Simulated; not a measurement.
Reactions of C2H3Cl2In (`C=[CH][In]([Cl])[Cl]`).

Gas-phase electronic energies from the program, PBE0-D4/def2-TZVP geometries. CBS: MP2 limit from def2 TZ/QZ plus the TZ coupled-cluster correction, frozen cores. This one scheme is used for every species. Functionals use def2-TZVPP. B3LYP here is the variant with VWN-RPA as its local correlation; programs differ in this. def2 core potentials past Kr. For In, Se outer-core shells are correlated without core-valence functions, which leaves a few kJ/mol of doubt a bond. Scalar relativity is left out up to krypton. One conformer a species, not always the lowest.

```tsv
reaction	B2PLYP (kJ/mol)	MP2/CBS(def2) (kJ/mol)	B3LYP-D4 (kJ/mol)	CCSD(T)/CBS(def2) (kJ/mol)
`C=[CH][In]([Cl])[Cl]` + `NC([SiH3])=S` → `[NH2][In]([Cl])[Cl]` + `C=CC([SiH3])=S`	20	10	23	10
`C=[CH][In]([Cl])[Cl]` + HCl → `[Cl][In]([Cl])[Cl]` + `C=C`	-108	-102	-108	-104
`C=[CH][In]([Cl])[Cl]` + H₂S → `[SH][In]([Cl])[Cl]` + `C=C`	-92	-90	-92	-90
`C=[CH][In]([Cl])[Cl]` + `F[SiH](Cl)C[SiH3]` → `[SiH3][In]([Cl])[Cl]` + `C=CC[SiH](F)Cl`	-17	-10	-23	-13
`C=[CH][In]([Cl])[Cl]` + `CB(O)S` → `C=COB(C)S` + `[Cl][InH][Cl]`	54	70	46	61
`C=[CH][In]([Cl])[Cl]` + H₂Se → `[Cl][In]([Cl])[SeH]` + `C=C`	-115	-116	-115	-114
`C=[CH][In]([Cl])[Cl]` + `N[SiH2]S` → `C=CN[SiH2]S` + `[Cl][InH][Cl]`	24	36	17	32
```

Largest T1 diagnostic: 0.018, for `NC([SiH3])=S`.

Wall-clock times of runs on species here: CCSD(T)/def2-TZVPP single point (19 runs), 0.25 s to 6.3 min each. They ran on 2 to 4 threads of various AMD EPYC, Arm Neoverse and Intel Xeon processors (where recorded), plus one NVIDIA H100 GPU for one of the runs. Some shared hosts and GPUs; development build.
